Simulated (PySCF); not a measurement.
Molecule: CF3C(O)NHCH3 (SMILES FC(C(NC)=O)(F)F).

Atom-mapped SMILES (the numbers label the heavy atoms): `[CH3:1][NH:2][C:3](=[O:4])[C:5]([F:6])([F:7])[F:8]`. Hydrogens are named by the atom that carries them.

Geometry PBE0-D3(BJ)/def2-SVP throughout; GIAO in PySCF, gas phase, one conformer, non-relativistic; equivalent atoms averaged; basis pcSseg-1.

Problem. How do the shifts δ (against TMS, NH3, H2O, CFCl3 at the same level) depend on the functional? (ppm; last column core-seconds on shared hosts with different chips, so compare them loosely; the GGAs took longer than the global hybrids here, which isn't the general rule, and the cause wasn't traced)

Solution. 
```tsv
functional	kind	C3	C5	C1	N2	O4	F6/F7/F8	H(N2)	H(C1)	core-s
HF	Hartree–Fock	166.1	104.4	23.7	98.0	378.6	-59.9	5.28	3.09	10
LDA	LDA	160.7	129.4	23.7	133.9	397.5	-108.9	5.56	2.98	36
PBE	GGA	155.6	125.4	24.8	125.1	381.5	-108.2	5.45	2.97	20
BP86	GGA	156.0	125.5	25.3	123.4	377.9	-108.6	5.44	2.99	20
B3LYP	global hybrid	160.4	122.6	25.1	121.7	391.0	-93.0	5.40	3.02	12
PBE0	global hybrid	159.8	120.6	24.8	118.2	387.0	-91.6	5.43	3.00	17
mPW1PW91	global hybrid	159.9	120.5	25.0	117.8	387.0	-91.1	5.44	3.00	12
B97-2	global hybrid	156.8	119.2	25.3	115.5	376.1	-92.0	5.43	3.00	12
```

Problem. Which nucleus moves most, in ppm?

Solution. F6/F7/F8 (fluorine of a CF3 group): from -108.9 ppm with LDA to -59.9 ppm with HF. The smallest spread is 0.12 ppm, at H(C1). Proton shifts span only some 12 ppm, so a few tenths of a ppm matter as much there as several ppm in carbon.
